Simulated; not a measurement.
Compare A (`[GeH3][N]1C=C1`) with its isomer B (`[CH]1=N[CH2][GeH2]1`).

Gas-phase electronic energies from the program, PBE0-D4/def2-TZVP geometries. CCSD(T)/CBS adds triple-zeta CCSD(T) − MP2 to the extrapolated MP2 energy (def2 sets, frozen cores). DFT in def2-TZVPP. B3LYP here is the variant with VWN-RPA as its local correlation; programs differ in this. For Ge outer-core shells are correlated without core-valence functions, which leaves a few kJ/mol of doubt a bond. Scalar relativity is left out up to krypton.

(1) Which is lower in electronic energy at CCSD(T)/CBS, and by how much? (Estimate.)

(2) Give E(B) − E(A) in kJ/mol with B3LYP-D4, B3LYP, MP2/def2-TZVPP, ωB97M-V, LDA (SPW92), CCSD(T)/def2-TZVPP, r2SCAN-D4. (An estimate is asked.)

(3) Does the order hold for the free energy at 298.15 K (harmonic terms from PBE0-D4)? (Estimate.)

Largest T1 diagnostic: 0.013.

Answers

(1) The program gave: B, by 216.5 kJ/mol.

(2) Computed: B3LYP-D4 -213.3, B3LYP -212.9, MP2/def2-TZVPP -216.4, ωB97M-V -216.8, LDA (SPW92) -221.2, CCSD(T)/def2-TZVPP -220.1, r2SCAN-D4 -215.4. None reverses the order clearly.

(3) Computed: Yes: G(B) − G(A) = -194.9 kJ/mol.

From r2SCAN to r2SCAN0 (25 % exact exchange), in def2-TZVPP and without D4, E(B) − E(A) moves by −4.7 kJ/mol. Leaving LDA and LC-ωPBE aside and taking each functional with its dispersion term where it has one, the values, not all of them listed here, spread over 17.9 kJ/mol, from PBE-QIDH to BLYP-D4. LDA lies −7.6 kJ/mol from PBE without D4.

Wall-clock times of runs on species here (9 atoms): BLYP-D4/def2-TZVPP single point (2 runs), 1.2 to 2.3 s each; B3LYP-D4/def2-TZVPP single point (2 runs), 2.2 to 4.8 s each; wB97M-V/def2-TZVPP single point (2 runs), 6 to 14 s each; PBE0-D4/def2-TZVP vibrational analysis (2 runs), 68 s to 2.4 min each. They ran on 2 threads of AMD EPYC 9B45 or Arm Neoverse V2. The hosts were shared, and the program was a development build.
